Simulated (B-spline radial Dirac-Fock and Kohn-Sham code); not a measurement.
**Binding energies of Ac at several levels of theory**

System: atomic actinium in the configuration 1s2 2s2 2p6 3s2 3p6 3d10 4s2 4p6 4d10 4f14 5s2 5p6 5d10 6s2 6p6 7s2 7p1 (an excited configuration).

The density-functional columns are spherical, spin-unpolarised Dirac-Kohn-Sham results without Breit or QED terms: −ε is minus the orbital energy of the initial state and ΔSCF the difference of two total energies. The reference in the last column comes from multi-electron Dirac-Fock with separately optimised hole states, Breit and Lamb-shift corrections added in first order. All numbers are from an atomic code on a B-spline grid, in eV; a selection of levels is shown. For the 1s level of heavy atoms much of the gap between ΔSCF and the reference is the Breit and QED part, -655.2 eV here; for other levels the error of the functional can be larger.

```
level    PBE −ε  PBE ΔSCF  Dirac-Fock
   1s  106759.2  107491.4    106761.6
   2s   19691.3   19830.2     19862.3
2p1/2   18982.5   19164.4     19092.0
2p3/2   15733.0   15876.9     15880.2
   3s    4911.2    4953.4      5019.3
3p1/2    4585.8    4631.6      4672.7
3p3/2    3843.8    3883.5      3932.5
3d3/2    3316.5    3364.6      3381.6
3d5/2    3163.4    3209.4      3231.1
   4s    1221.6    1240.9      1286.1
4p1/2    1075.9    1095.2      1131.2
4p3/2     885.9     903.5       939.9
4d3/2     650.4     668.1       690.8
4d5/2     615.2     632.4       655.3
4f5/2     306.7     324.3       326.6
4f7/2     297.8     315.3       318.0
   5s     263.6     273.4       288.7
5p1/2     208.6     218.1       228.2
5p3/2     166.0     174.8       185.7
5d3/2     85.71     93.55       94.26
5d5/2     79.54     87.18       88.05
   6s     42.58     47.67       50.64
6p1/2     27.29     31.92       31.51
6p3/2     20.47     24.67       24.33
   7s      5.03      7.43        6.26
   7p      1.98      3.76        3.46
```

Values without a named source are computed, but for edge energies of neutral atoms, which are taken from tables.
